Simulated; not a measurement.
input.yaml

```yaml
crystal:
  periodic: [false, false, false]
  atoms:
    - { symbol: In, position_ang: [-0.085854, -0.383831, 0.026858] }
    - { symbol: C, position_ang: [-0.054283, -0.053143, 2.371685] }
    - { symbol: H, position_ang: [-1.041245, 0.407526, 2.570798] }
    - { symbol: H, position_ang: [0.111562, -0.821768, 3.163535] }
    - { symbol: H, position_ang: [0.76811, 0.682289, 2.478412] }
    - { symbol: Cl, position_ang: [1.90212, 0.306907, -1.015914] }
    - { symbol: Cl, position_ang: [-2.219347, -0.05623, -0.898308] }
    - { symbol: H, position_ang: [0.095279, -2.176071, 0.824867] }
    - { symbol: H, position_ang: [0.05146, -1.372975, 1.607668] }
basis:
  gaussian: { orbitals: def2-SVP }
hamiltonian:
  xc: pbe
  dispersion: d4
md:
  timestep: 0.5
  n_steps: 200
  ensemble: nve
  temperature: 300.0
  initial_velocities: maxwell_boltzmann
  seed: 11202
```

Run as:

```bash
$ dft run input.yaml --threads 2 --pin off --max-ram 3072MiB --backend cpu --events-out ev --progress --plain --runs-dir out
```

Hardware: 2 threads of Intel(R) Xeon(R) 6975P-C (Granite Rapids), on a shared host.

Task: Roughly how long does this run take, and how much memory?

Result: 2.9 min, with a peak of 0.16 GiB, for 201 ionic steps.
